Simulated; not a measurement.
Reactions of CH$_{6}$BBrOSi (`BOC[SiH2]Br`).

Computed with an electronic-structure code on PBE0-D4/def2-TZVP structures; ΔE is electronic, products minus reactants. CBS: MP2 limit from def2 TZ/QZ plus the TZ coupled-cluster correction, frozen cores. This one scheme is used for every species. Functionals use def2-TZVPP. B3LYP here is the variant with VWN-RPA as its local correlation; programs differ in this. For As, Br outer-core shells are correlated without core-valence functions, which leaves a few kJ/mol of doubt a bond. Scalar relativity is left out up to krypton. Each species was taken in one conformer, which may not be the lowest.

```
                                                          reaction  CCSD(T)/CBS(def2) (kcal/mol)
                   `BOC[SiH2]Br` + `C#CO` → `C#CO[SiH2]Br` + `BOC`                         -25.1
                         `BOC[SiH2]Br` + NH₃ → `BOCN` + `[SiH3]Br`                           7.7
                   `BOC[SiH2]Br` + `COCN` → `BNCOC` + `OC[SiH2]Br`                           0.7
                   `BOC[SiH2]Br` + `BOCO` → `BO[SiH2]Br` + `BOCCO`                             ?
                        `BOC[SiH2]Br` + HCl → `Cl[SiH2]Br` + `BOC`                             ?
            `BOC[SiH2]Br` + `OC[AsH2]` → `B[AsH]CO` + `OC[SiH2]Br`                          28.7
       `BOC[SiH2]Br` + `C1N[SiH2]1` → `BN1C[SiH2]1` + `OC[SiH2]Br`                             ?
      `BOC[SiH2]Br` + `[NH2][AlH2]` → `[AlH2][NH][SiH2]Br` + `BOC`                         -19.6
       `BOC[SiH2]Br` + `N[SiH](F)F` → `BN[SiH](F)F` + `OC[SiH2]Br`                           3.4
`BOC[SiH2]Br` + `[BH2][AlH][OH]` → `B[O][AlH][BH2]` + `OC[SiH2]Br`                           1.7
```

(1) Fill in the missing values. (Best estimate.)

Largest T1 diagnostic: 0.014, for `BOC`.

Results:

(1) Computed: `BOC[SiH2]Br` + `BOCO` → `BO[SiH2]Br` + `BOCCO`: -30.5 kcal/mol; `BOC[SiH2]Br` + HCl → `Cl[SiH2]Br` + `BOC`: -25.4 kcal/mol; `BOC[SiH2]Br` + `C1N[SiH2]1` → `BN1C[SiH2]1` + `OC[SiH2]Br`: +1.1 kcal/mol.

Wall-clock times of runs on species here (2 to 13 atoms): PBE0-D4/def2-TZVPP single point (25 runs), 0.2 to 3.3 s each on 2 to 4 threads; PBE0-D4/def2-TZVP relaxation (25 runs), 0.65 to 48 s each on 2 to 4 threads; CCSD(T)/def2-TZVPP single point (25 runs), 0.25 s to 4 min each on 2 to 4 threads, plus one NVIDIA H100 GPU for 2 of the runs; PBE0-D4/def2-TZVP vibrational analysis (21 runs), 1.5 s to 2.5 min each on 2 to 4 threads. They ran on various AMD EPYC, Arm Neoverse and Intel Xeon processors (where recorded). Some hosts and some GPUs were shared with other jobs. The program was a development build.
